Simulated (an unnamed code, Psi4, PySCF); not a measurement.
triethylamine (C6H15N), singlet, at a GFN2-xTB geometry. Base run: PBE0/STO-3G (PySCF).

Geometry (Å):
```xyz
22

C     -1.6573     1.9629    -0.0873
C     -0.5825     1.1536    -0.8045
N      0.2359     0.3649     0.1030
C     -0.5041    -0.5960     0.9020
C     -1.1943    -1.7383     0.1450
C      1.3930    -0.1854    -0.5853
C      2.4161    -0.7980     0.3647
H     -1.2249     2.4723     0.7698
H     -2.0632     2.7071    -0.7685
H     -2.4767     1.3345     0.2517
H     -1.0499     0.5353    -1.5917
H      0.0944     1.8533    -1.3048
H      0.1923    -1.0198     1.6281
H     -1.2538    -0.0396     1.4677
H     -0.4702    -2.3401    -0.3990
H     -1.9265    -1.3530    -0.5606
H     -1.7091    -2.3818     0.8542
H      1.1099    -0.9286    -1.3520
H      1.8699     0.6499    -1.1078
H      2.0803    -1.7541     0.7573
H      3.3500    -0.9619    -0.1678
H      2.6009    -0.1207     1.1943
```
All else is at PySCF's defaults.

The same geometry, method and basis name were run in the unnamed code and Psi4 and PySCF, at each program's defaults and at the settings that a row names. The base is PySCF at its defaults. Differences at the defaults can come from grids, fitting, cores and function types together.

```csv
code and settings,ΔE vs base (µEh),basis functions,E (Eh),SCF cycles,dipole (D)
"PySCF, defaults (exact integrals, its default grid, spherical functions)",0.0,50,-288.55495,8,0.71
"Psi4, defaults (density fitting with its default set, its default grid, spherical functions)",-1883,50,-288.55683,7,0.71
"unnamed code, defaults (factorised integrals, its default grid, spherical functions)",28.8,50,-288.55492,-,-
"PySCF, density fitting with def2-universal-jkfit",-1927,50,-288.55687,8,0.71
"PySCF, fine grid",18.1,50,-288.55493,8,0.71
"Psi4, exact integrals, spherical functions, fine grid",20.5,50,-288.55493,9,0.71
"unnamed code, high accuracy",20.3,50,-288.55493,-,-
```
